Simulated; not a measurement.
GaH2(NCS) (CH₂GaNS). Charge 0, multiplicity 1. Geometry PBE0-D4/def2-SVP; atoms count from 1.

```xyz
6

Ga    1.3065    0.3678    0.1467
H     2.3165   -0.8141    0.1347
H     1.5418    1.8968    0.3002
N    -0.4559   -0.1242   -0.0537
C    -1.5990   -0.4486   -0.1806
S    -3.1099   -0.8776   -0.3474
```

Q: Estimate the Mulliken populations from the PBE0/def2-TZVP orbitals of the program.

A: 
| atom | charge (e) |
| --- | --- |
| Ga1 | 0.35 |
| H2 | -0.05 |
| H3 | -0.05 |
| N4 | -0.24 |
| C5 | 0.17 |
| S6 | -0.19 |
Mulliken values and Mayer orders depend strongly on the basis.

Q: And the Mayer bond orders between bonded heavy atoms (over 0.3)?

A: Ga1–N4 1.00 (1.84 Å); N4–C5 1.99 (1.20 Å); C5–S6 2.04 (1.58 Å).
